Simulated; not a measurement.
Which is lower?

The two ends of one reaction step of C2H7BClN, closed shell (PBE0-D4/def2-TZVP).

A:

B1  (-1.197, 0.125, -0.970)
H2  (-2.314, -0.045, -0.589)
N3  (-0.132, 0.011, -0.092)
C4  (-0.345, -0.315, 1.301)
C5  (1.260, 0.191, -0.432)
H6  (1.363, 0.435, -1.487)
Cl7  (-0.963, 0.523, -2.680)
H8  (0.040, 0.480, 1.948)
H9  (-1.409, -0.440, 1.495)
H10  (0.172, -1.244, 1.566)
H11  (1.828, -0.722, -0.223)
H12  (1.698, 1.001, 0.162)
(Å)

B:

B1  (-0.167, 1.219, -0.887)
H2  (-0.569, -1.818, -1.287)
N3  (-0.089, 0.480, 0.228)
C4  (-0.490, -0.183, 1.420)
C5  (1.216, 0.688, -0.439)
H6  (-0.464, -2.518, -1.526)
Cl7  (-1.238, 2.087, -1.930)
H8  (0.017, 0.243, 2.292)
H9  (-1.568, -0.075, 1.555)
H10  (-0.247, -1.249, 1.373)
H11  (1.670, -0.196, -0.890)
H12  (1.929, 1.322, 0.090)
(Å)

Program: an electronic-structure code. Basis: def2-TZVPP. Cores are frozen in the correlated methods. B3LYP uses VWN-RPA correlation.

Which structure is lower at CCSD(T), and by how much? (To be estimated.)

By the calculation: A, by 2.492 eV (electronic energy, against the other). By their contacts, A is C₂H₇BClN ([CH3][N]([CH3])[BH][Cl]) and B is a complex of C₂H₅BClN ([CH3][N]1[CH2][B]1[Cl]) + H₂.

All methods give the same order:

```csv
method,E(B) − E(A) (eV)
SPW92,2.523
PBE-D4,2.290
BLYP-D4,2.305
r2SCAN-D4,2.410
B97M-V,2.376
PBE0-D4,2.431
B3LYP-D4,2.423
r2SCAN0-D4,2.495
BHLYP-D4,2.596
CAM-B3LYP-D4,2.505
wB97X-V,2.473
wB97M-V,2.444
B2PLYP,2.437
PBE-QIDH,2.517
RPA on PBE,2.453
HF,2.644
MP2,2.437
CCSD,2.533
CCSD(T),2.492
```

T1 diagnostic: at most 0.012.

Labels in which every atom is bracketed show which atoms are joined, not bond orders.

For scale, one of the runs: CCSD(T)/def2-TZVPP, 264 basis functions, launched by `dft run in.yaml --threads 8 --pin off --events-out ev --progress --plain --max-ram 19148MiB`. Time: 54 s of wall clock on 8 CPU threads of an Intel Xeon Platinum 8488C; the host was shared. Peak host memory: 6.6 GiB.
